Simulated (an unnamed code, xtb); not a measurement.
One start relaxed at several levels (xtb for GFN2-xTB, else the unnamed code in def2-TZVP; the unnamed code runs restricted): CH7ClSi2 (intended: SMILES C[Si@H]([SiH3])Cl), flat 2D drawing with 0.05 A of noise.

```xyz
11

C      0.3120     1.0758    -1.0691
Si    -1.0278     0.1655     0.2999
Si     0.5369    -1.0704     0.9219
Cl    -2.4254     1.4207    -0.3738
H      1.2676     0.3130    -0.9111
H     -0.4727     1.6815    -1.4170
H      1.0472     1.4279    -1.8738
H     -1.8685    -0.4940     1.2820
H      1.5753    -0.7013    -0.0491
H     -0.4581    -1.7262     1.9067
H      1.5134    -2.0925     1.2831
```
Charge 0, spin multiplicity 1.

Bonds are judged by distance (1.2 times the sum of covalent radii, 1.32 for bridging hydrogen, 1.5 where pieces are held stiffly; atoms across a flat four-ring of two O, N, S or halogen bridges, and doubly bridged s-block atoms, are not joined).

```
level     first stationary point  lowering from it (kcal/mol)                              final structure  point group  Cl–Si bonds (Å)  C–Si bonds (Å)  Si–Si bonds (Å)  lowest mode (cm⁻¹)  rough cost (core-s, shared machine)
--------  ----------------------  ---------------------------  -------------------------------------------  -----------  ---------------  --------------  ---------------  ------------------  -----------------------------------
GFN2-xTB                 minimum                          0.0  same bonds, stereoisomer C[Si@@H]([SiH3])Cl           C1            2.043           1.904            2.318                  27                                    -
PBE                      minimum                          0.0                                   same bonds           C1            2.089           1.877            2.352                  96                                  400
PBE0                     minimum                          0.0                                   same bonds           C1            2.073           1.865            2.343                  99                                  600
```
